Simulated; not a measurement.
`B[SiH](Cl)Br` → `BBr` + `[SiH]Cl` at 700 K and 1 bar (silylene formation by 1,1-elimination).

Program: an electronic-structure code. Geometries: PBE0-D4/def2-TZVP. ΔE: electronic, gas phase. CCSD(T)/CBS adds triple-zeta CCSD(T) − MP2 to the extrapolated MP2 energy (def2 sets, frozen cores). This one scheme is used for every species. For Br outer-core shells are correlated without core-valence functions, which leaves a few kJ/mol of doubt a bond. Scalar relativity is left out up to krypton. Close contacts that the SMILES don't draw, and that count in the energies: Br···B 2.50 Å in `B[SiH](Cl)Br`.

| species | CCSD(T)/CBS energy (Eh) | H − E (kJ/mol) | S (J/(mol·K)) |
| --- | --- | --- | --- |
| `B[SiH](Cl)Br` | -3348.83268 | 148.5 | 433.7 |
| `BBr` | -2599.32470 | 85.7 | 289.3 |
| `[SiH]Cl` | -749.43948 | 49.2 | 290.2 |

H − E and S are ideal-gas, rigid-rotor, harmonic terms from PBE0-D4/def2-TZVP, for one conformer and one mirror image of each species. 1 Eh = 2625.50 kJ/mol, R = 8.31446 J/(mol·K).

Problem. By hand: ΔE, ΔH, ΔS and ΔG.

Solution. ΔE = (-2599.32470) + (-749.43948) − (-3348.83268) = 0.06850 Eh = 179.8 kJ/mol. Δ(H − E) = 85.7 + 49.2 − 148.5 = -13.6, so ΔH = 166.2 kJ/mol. ΔS = 289.3 + 290.2 − 433.7 = 145.8 J/(mol·K). ΔG = 166.2 − 700 × (145.8)/1000 = 64.1 kJ/mol.

Problem. By hand: the equilibrium constant, and the temperature at which ΔG would vanish if ΔH and ΔS stayed fixed.

Solution. log₁₀ K = −ΔG/(RT ln 10) = -4.8. ΔG = 0 at ΔH/ΔS = 1140 K.

The number of gas molecules changes by +1, which sets the sign of ΔS. A doubt of 5 kJ/mol in ΔE shifts log₁₀ K by 0.4 here. Other conformers and mirror images would add mixing entropy, several J/(mol·K) or more a flexible species. These are equilibria of isolated gas molecules and say nothing of rates. Largest T1 diagnostic: 0.013 (customary marks: 0.02 for closed shells, 0.045 for open ones).

Wall times of runs on species here (3 to 7 atoms): PBE0-D4/def2-TZVP relaxation (3 runs), 5.5 to 40 s each; PBE0-D4/def2-TZVP vibrational analysis (3 runs), 11 s to 2.4 min each. They ran on 2 threads of Arm Neoverse V2 (where recorded). Some hosts were shared, so the times are rough. The program was a development build.
